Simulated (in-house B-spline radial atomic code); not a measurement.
Ionisation energies along the 75-electron series, configuration [Xe] 4f14 5d7, as differences of self-consistent energies. NIST's values go from ground level to ground level; the uncertainty of those that are theory runs from under 0.1 % in few-electron ions to several per cent in heavy many-electron ones. Computed with a B-spline radial code for spherical atoms: non-relativistic Hartree-Fock, average of the configuration, point nuclei.

This level leaves out relativity, spin-orbit splitting included, which matters for heavy ions.

```csv
ion,configuration after,ionisation energy (eV),IE/(q+1)² (eV),-ε less Coulomb ΔSCF (eV),tabulated value (eV),tabulated kind,computed minus tabulated (eV)
Ir2+,[Xe] 4f14 5d6,29.93,3.3255,1.1993,28,tabulated theory,1.93
Pt3+,[Xe] 4f14 5d6,45.46,2.8411,1.115,43,tabulated theory,2.46
Au4+,[Xe] 4f14 5d6,?,?,?,?,tabulated theory,?
Hg5+,[Xe] 4f14 5d6,?,?,?,?,measured,?
Tl6+,[Xe] 4f14 5d6,101.68,2.0751,0.99629,97.9,tabulated theory,3.78
Pb7+,[Xe] 4f14 5d6,123.31,1.9268,0.97592,120,tabulated theory,3.31
Bi8+,[Xe] 4f14 5d6,146.31,1.8062,0.9603,143,tabulated theory,3.31
Po9+,[Xe] 4f14 5d6,170.62,1.7062,0.94813,166,tabulated theory,4.62
```

**Question.** Fill in the row of Au4+.

**Answer.** ionisation energy (eV): 62.67; IE/(q+1)² (eV): 2.5069; -ε less Coulomb ΔSCF (eV): 1.0609; tabulated value (eV): 60; computed minus tabulated (eV): 2.67.

**Question.** Fill in the row of Hg5+.

**Answer.** ionisation energy (eV): 81.44; IE/(q+1)² (eV): 2.2623; -ε less Coulomb ΔSCF (eV): 1.0234; tabulated value (eV): 76.6; computed minus tabulated (eV): 4.84.

Cost: 16 timed runs behind this took 0.07 to 0.16 s of wall time each (median 0.08 s), on one thread (processor not recorded).
